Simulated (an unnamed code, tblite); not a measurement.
Cost and result up the ladder for Au(tfac)(C3H6) (C₈H₁₀AuF₃O₂) (24 atoms). Charge 0, multiplicity 1. Geometry: PBE-D4/def2-SVP.

Cartesian coordinates in Å:
```
Au 1.223 -0.160 0.059
O -0.693 -0.127 1.111
C -1.865 -0.219 0.618
C -3.010 -0.177 1.610
C -2.182 -0.353 -0.760
C -1.249 -0.408 -1.805
C -1.843 -0.551 -3.230
F -2.638 0.508 -3.523
F -2.609 -1.666 -3.320
F -0.886 -0.625 -4.164
O 0.021 -0.358 -1.764
H -2.617 -0.023 2.632
H -3.584 -1.127 1.576
H -3.719 0.639 1.357
H -3.245 -0.419 -1.030
C 3.307 -0.102 -0.117
C 2.946 0.028 1.267
C 3.051 1.323 2.037
H 3.642 0.786 -0.683
H 3.674 -1.067 -0.506
H 3.009 -0.885 1.889
H 2.265 1.397 2.815
H 4.033 1.377 2.556
H 2.968 2.208 1.374
```

The unnamed code on 6 threads of Intel Xeon on a shared host; xTB runs through tblite. Times are rough, summed over both states, and most runs start from the orbitals of an earlier one. PBE0-D4/def2-SVP serves as the yardstick here, not as an exact answer. The other state is a triplet.

In the def2 sets Au takes a core potential; there is no spin–orbit coupling. The xTB rows come from tblite.

xTB has no spin-polarisation term.

| level | functions | wall time | vertical triplet (eV) | difference from PBE0-D4/def2-SVP (eV) |
| --- | --- | --- | --- | --- |
| GFN2-xTB | 71 | – | 3.08 | 0.10 |
| GFN1-xTB | 81 | – | 3.26 | 0.28 |
| PBE-D4/def2-SVP | 264 | 22 s | 3.01 | 0.03 |
| PBE0-D4/def2-SVP | 264 | 43 s | 2.98 | 0.00 |
